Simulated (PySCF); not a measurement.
## Structure revision by computed shifts

A compound C$_{5}$H$_{8}$FNSi gives the data below (simulated from a calculation) and was assigned the structure `C[C@H]([SiH3])/C(C#N)=C/F`.

13C{1H} NMR (computed): δ 160.5 (C), 117.3 (CH), 114.1 (CH), 94.2 (CH), -2.6 (CH3).

1H NMR (300 MHz, computed): δ 6.29 (m, 1H), 6.07 (m, 1H), 5.86 (m, 1H), 5.12 (q, 2H), 0.53 (t, 3H).

Computed data (PySCF): GIAO PBE0/pcSseg-1 shieldings, structure optimised with GFN2-xTB. One computed conformer, fast rotation and ring inversion assumed for equivalent nuclei, no relativistic terms, no solvent.

References, each an isolated molecule treated in the same way: 1H (31.72 ppm), 13C (186.93 ppm) against TMS.

(1) Compare with the shifts computed for the proposed structure, pairing carbons in order of shift.

(2) Which isomer fits?

Results:

(1) Atoms are numbered as in `[CH3:1][C@H:2]([SiH3:3])/[C:4]([C:5]#[N:6])=[CH:7]/[F:8]` (H(Xn): hydrogen on atom n).

```tsv
atom	computed for proposal	given list	difference
C7	167.2	160.5	+6.7
C5	117.6	117.3	+0.3
C4	108.9	114.1	-5.2
C2	20.9	94.2	-73.3
C1	18.8	-2.6	+21.4
```

The rms difference is 34.4 ppm and the largest -73.3 ppm at C2 (allylic sp3 CH bonded to Si). The carbon types in order of shift don't match either: CH, C, C, CH, CH3 for the proposal against C, CH, CH, CH, CH3 in the data. The proposal doesn't fit.

(2) SMILES C[SiH2]n1cccc1F.

Carbon types of the structure: 1 × C, 3 × CH, 1 × CH3, leaving 2 H on heteroatoms. δC 160.5: aromatic carbon bearing fluorine; the electronegative substituent deshields the carbon that carries it. δC 117.3: aromatic CH next to a ring nitrogen. δC 114.1, 94.2: aromatic CH. δH 0.53: hydrogen on a methyl carbon bonded to Si; an electropositive neighbour shields it, as in TMS itself.

Other isomers checked: N=C1C[SiH](/C=C/F)C1 (rms 40.1 ppm).

The shifts were computed for this structure.

Splittings by 19F in the carbon and heteronuclear signals aren't shown, as no couplings were computed. Shifts are as computed. Against solution values, carbons near 30 ppm lie about +3 ppm off and those near 130 ppm about +5 ppm (rms about the fit 2.1 ppm; single classes can miss by 10 ppm). Of 1328 compounds with measured shifts, 309 miss one by over three times the rms of a fit or turn the order of signals round; such compounds aren't used in these exercises. Signals without a measured value on file couldn't be tested in this way; 1H shifts scatter by 0.2 ppm about their fit, and single ones miss by 0.5 ppm. No couplings were computed; multiplicities are counted from neighbouring protons, with m where these are inequivalent, close in shift, in a saturated or five-membered ring or joined by F or P, and br s for small geminal =CH2 splittings.

Run times: 3 timed runs behind this (PBE0/pcSseg-1 NMR shielding; inputs of 16 atoms) needed 25 to 30 s of wall time each, on one thread of Arm Neoverse V1 or Arm Neoverse V2. The hosts were shared with other jobs, which can slow a run.
